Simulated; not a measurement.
Consider the ligand exchange at the Si–C bond: `[SiH3]C(Cl)[TeH]` + `OC(O)[SiH3]` → `OC([SiH3])O[SiH3]` + `ClC[TeH]`.

Gas-phase electronic energies from the program, PBE0-D4/def2-TZVP geometries. CCSD(T)/CBS adds triple-zeta CCSD(T) − MP2 to the extrapolated MP2 energy (def2 sets, frozen cores). DFT in def2-TZVPP. B3LYP here is the variant with VWN-RPA as its local correlation; programs differ in this. Elements past krypton have def2 core potentials. For Te outer-core shells are correlated without core-valence functions, which leaves a few kJ/mol of doubt a bond. One conformer a species, not always the lowest.

`[SiH3]C(Cl)[TeH]`:

Cartesian coordinates in Å:
```
Si -1.061 0.276 0.233
C 0.597 -0.619 0.318
Cl 0.483 -2.158 -0.583
Te 2.206 0.655 -0.308
H -2.144 -0.645 0.665
H -1.014 1.458 1.130
H -1.290 0.702 -1.169
H 0.850 -0.872 1.348
H 1.373 1.203 -1.634
```

`OC(O)[SiH3]`:

Cartesian coordinates in Å:
```
O 0.048 -0.763 1.435
C 0.521 -0.379 0.170
O 1.535 0.595 0.258
Si -0.982 0.241 -0.834
H 0.785 -1.134 1.932
H 1.006 -1.221 -0.340
H 1.155 1.388 0.653
H -2.089 -0.748 -0.831
H -0.546 0.503 -2.229
H -1.433 1.517 -0.213
```

`OC([SiH3])O[SiH3]`:

Cartesian coordinates in Å:
```
O 0.202 1.433 0.670
C 0.484 0.096 0.345
Si 0.244 -1.084 1.828
O -0.335 -0.370 -0.703
Si -0.458 0.446 -2.141
H -0.673 1.477 1.070
H 1.530 0.114 0.014
H 0.413 -2.499 1.415
H -1.137 -0.858 2.337
H 1.223 -0.745 2.892
H -1.011 -0.532 -3.106
H 0.889 0.910 -2.573
H -1.372 1.613 -2.047
```

`ClC[TeH]`:

```xyz
6

Cl   -0.748   -1.679   -1.074
C    -0.470   -0.175   -0.192
Te    1.620   -0.038    0.317
H    -0.748    0.655   -0.833
H    -1.069   -0.193    0.713
H     1.416    1.430    1.068
```

(1) Is it downhill or uphill in electronic energy at CCSD(T)/CBS, and by how much? (Best estimate.)

(2) What do these levels give: B3LYP-D4, ωB97M-V, B2PLYP, PBE, r2SCAN, SCS-MP2/def2-TZVPP, CCSD/def2-TZVPP, CCSD(T)/def2-TZVPP, HF/def2-QZVPP, MP2/def2-QZVPP, SCS-MP2/def2-QZVPP, HF/CBS(def2)? (Best estimate.)

Largest T1 diagnostic among the species: 0.013.

Results:

(1) The program gave: Downhill: ΔE = -78.4 kJ/mol.

(2) The calculation gave: B3LYP-D4 -84.2, ωB97M-V -81.3, B2PLYP -86.8, PBE -70.8, r2SCAN -80.2, SCS-MP2/def2-TZVPP -85.5, CCSD/def2-TZVPP -85.0, CCSD(T)/def2-TZVPP -81.0, HF/def2-QZVPP -107.8, MP2/def2-QZVPP -77.8, SCS-MP2/def2-QZVPP -84.2, HF/CBS(def2) -107.9 kJ/mol.

From PBE to PBE0 (25 % exact exchange), in def2-TZVPP and without D4, ΔE moves by −4.8 kJ/mol. The D4 term adds +4.7 kJ/mol with B3LYP and +2.3 kJ/mol with PBE0; it sums over pairs of atoms, weighted by their polarisabilities, and B3LYP, whose exchange is more repulsive, gets the larger term.

Wall-clock times of runs on species here (6 to 13 atoms): PBE0-D4/def2-TZVPP single point (4 runs), 2.6 to 4.6 s each on 2 to 4 threads; B3LYP-D4/def2-TZVPP single point (4 runs), 3.4 to 7.5 s each on 2 to 4 threads; wB97M-V/def2-TZVPP single point (4 runs), 10 to 17 s each on 2 to 4 threads; MP2/def2-QZVPP single point (4 runs), 12 to 36 s each on 2 to 4 threads; PBE0-D4/def2-TZVP vibrational analysis (2 runs), 71 s to 2.6 min each on 2 threads; CCSD(T)/def2-TZVPP single point (4 runs), 51 s to 5.6 min each on 2 to 4 threads. The processor was Arm Neoverse V1. The hosts were shared, so the times are rough. The program was a development build.
